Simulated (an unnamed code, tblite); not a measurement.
Cost and result up the ladder for [CrO(cat)2]- (C₁₂H₈CrO₅⁻) (26 atoms). The state is a doublet with charge -1. Geometry: PBE-D4/def2-SVP.

```xyz
26

Cr    1.015   -0.310   -0.167
O     2.495   -0.762   -0.413
O    -0.041   -1.091   -1.516
C    -0.311   -0.273   -2.539
C    -0.981   -0.627   -3.721
C    -1.201    0.361   -4.704
C    -0.765    1.681   -4.505
C    -0.096    2.047   -3.317
C     0.133    1.069   -2.337
O     0.739    1.265   -1.160
H    -1.319   -1.666   -3.856
H    -1.723    0.091   -5.636
H    -0.946    2.442   -5.281
H     0.250    3.077   -3.139
O     1.009    0.795    1.358
C     0.650    0.169    2.484
C     0.660    0.725    3.773
C     0.239   -0.066    4.862
C    -0.197   -1.387    4.663
C    -0.221   -1.950    3.369
C     0.208   -1.173    2.281
O     0.233   -1.563    1.002
H     1.003    1.762    3.907
H     0.250    0.359    5.878
H    -0.524   -1.992    5.523
H    -0.560   -2.982    3.191
```

The unnamed code on 2 threads of AMD EPYC 7R13 on a shared host and a share (18 GiB) of an NVIDIA H100 80GB HBM3; xTB runs through tblite. Times are rough, summed over both states, and most runs start from the orbitals of an earlier one. PBE0-D4/def2-TZVP serves as the yardstick here, not as an exact answer. The other state is a triplet.

The xTB rows come from tblite. Single mean-field runs in def2-TZVP are fitted with def2-universal-jkfit.

Raw xTB energies of ions are shifted by several eV, and xTB has no spin-polarisation term.

```json
{"level": "GFN2-xTB", "functions": "85", "vertical IE (eV)": "8.52", "difference from PBE0-D4/def2-TZVP (eV)": "4.85"}
{"level": "GFN1-xTB", "functions": "93", "vertical IE (eV)": "9.66", "difference from PBE0-D4/def2-TZVP (eV)": "5.99"}
{"level": "r2SCAN-D4/def2-TZVP", "functions": "620", "wall time": "22 s", "vertical IE (eV)": "3.40", "difference from PBE0-D4/def2-TZVP (eV)": "-0.26"}
{"level": "PBE-D4/def2-TZVP (with forces)", "functions": "620", "wall time": "26 s", "vertical IE (eV)": "3.33", "difference from PBE0-D4/def2-TZVP (eV)": "-0.34"}
{"level": "PBE0-D4/def2-TZVP (with forces)", "functions": "620", "wall time": "27 s", "vertical IE (eV)": "3.67", "difference from PBE0-D4/def2-TZVP (eV)": "0.00"}
```
